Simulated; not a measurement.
All-electron atom: Bk78+ in [Ar] 3d1 (the NIST ground configuration).

All-electron calculation, Dirac Kohn-Sham, BLYP, spin-unpolarised, spherical densities, finite nucleus; open shells fill j = l - 1/2 first; Fermi nuclear charge, rms radius 5.82 fm (estimated from 0.836 A^(1/3) + 0.57 fm). Program: a radial shooting solver on a logarithmic mesh with Libxc functionals.

Energy parts (hartree):
total: -24640.7384
kinetic: 32705.3815
electron-nucleus: -59383.9560
Hartree: 2310.9241
exchange-correlation: -273.0880

Orbitals (lengths in bohr, moments of r in powers of bohr; <r^-3> diverges for s and p1/2):
orbital  occ.  eigenvalue (hartree)  <r^-3>       <r^4>
1s1/2       2             -5094.701       -   1.472e-07
2s1/2       2             -1170.318       -  0.00001876
2p1/2       2             -1142.571       -  0.00001048
2p3/2       4             -956.3993   43670  0.00002136
3s1/2       2             -456.2007       -   0.0005493
3p1/2       2             -445.3919       -   0.0004468
3p3/2       4             -396.0116   12790   0.0007145
3d3/2       1             -381.8893    2340   0.0004091
3d5/2       0             -371.5624    1747   0.0004666

The highest occupied level is 3d3/2 at -10391.7 eV. Summed over all electrons, <r^2> = 0.1988 bohr^2, which gives a Langevin (diamagnetic) susceptibility term of -0.157 x 10^-6 cm^3/mol. The density falls to 0.001 e/bohr^3 at r = 0.44 bohr. For comparison, the ionisation energy in NIST's Atomic Spectra Database is 10480 eV (theoretical). In exact Kohn-Sham theory the highest level is minus the ionisation energy, but local and semilocal functionals leave it too shallow, through self-interaction and a potential that decays too fast; potentials with the right tail come closer. The electron density at the nucleus is 9.387e+06 e/bohr^3.

Beside tabulated values, note that spin-unpolarised runs miss the spin-polarisation part of the exchange energy of open shells.

The calculation behind this took 0.06 s of wall time on one thread (processor not recorded).
